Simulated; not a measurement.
Cl$_{3}$Ge, charge +1, singlet, at a GFN2-xTB geometry (a state made from the parent by changing its charge).

Input for the program:
Input:
```yaml
crystal:
  periodic: [false, false, false]
  atoms:
    - {symbol: Cl, position_ang: [-1.50744142, -1.40047527, 0.05473309]}
    - {symbol: Ge, position_ang: [0.00000000, -0.00000000, -0.00000000]}
    - {symbol: Cl, position_ang: [-0.45992853, 2.00558555, -0.05290265]}
    - {symbol: Cl, position_ang: [1.96736995, -0.60511028, -0.00183045]}
basis:
  gaussian:
    orbitals: STO-3G
hamiltonian:
  xc: {name: B97M-V}
total_charge: 1
```

Question: What does this run give for the total energy, number of basis functions?

Answer: 
The total energy is -3418.1557 Eh and the number of basis functions comes out as 45.
